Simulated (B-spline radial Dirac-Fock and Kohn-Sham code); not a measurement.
Ionisation energies of plutonium ions, computed and tabulated

Calculated with a B-spline atomic structure program, using relaxed Dirac-Fock hole states (ΔSCF) with Breit and QED corrections and a finite nucleus. Each value is the difference of the configuration-average energies of two neighbouring ions in their tabulated ground configurations. Correlation and solid-state effects are left out. NIST's values refer to the lowest levels; many for high charge states are themselves semi-empirical or theoretical. Where a p, d or f shell is open in either ion the computed value averages over both j values and all terms, while the table refers to the lowest levels; that difference holds spin-orbit splitting (largest in heavy or highly charged ions), term energies where several electrons share open shells, and correlation, and it can reach 10 % or more.

```
  ion       configuration  computed (eV)   NIST (eV)         kind  NIST − computed (eV)
Pu³²⁺  [Kr] 4d10 4f14 5s2         1165.6   1180 ± 60  theoretical                +14.45
Pu³³⁺  [Kr] 4d10 4f14 5s1         1206.0   1220 ± 60  theoretical                +14.00
Pu³⁴⁺      [Kr] 4d10 4f14         1440.5   1340 ± 70  theoretical               -100.47
Pu³⁵⁺      [Kr] 4d10 4f13         1507.0   1420 ± 70  theoretical                -86.98
Pu³⁶⁺      [Kr] 4d10 4f12         1574.6   1500 ± 70  theoretical                -74.58
Pu³⁷⁺      [Kr] 4d10 4f11         1643.2   1580 ± 70  theoretical                -63.25
Pu³⁸⁺      [Kr] 4d10 4f10         1713.0   1660 ± 80  theoretical                -52.98
Pu³⁹⁺       [Kr] 4d10 4f9         1783.8   1740 ± 90  theoretical                -43.77
Pu⁴⁰⁺       [Kr] 4d10 4f8         1855.6   1820 ± 90  theoretical                -35.61
Pu⁴¹⁺       [Kr] 4d10 4f7         1928.5   1890 ± 90  theoretical                -38.50
Pu⁴²⁺       [Kr] 4d10 4f6         2002.4  1990 ± 100  theoretical                -12.43
```

Question: Where in this range is the largest relative jump, and why?

Answer: From Pu³³⁺ (1206.0 eV) to Pu³⁴⁺ (1440.5 eV), a factor of 1.19. The configuration goes from [Kr] 4d10 4f14 5s1 to [Kr] 4d10 4f14, so the next electron comes out of a deeper subshell.
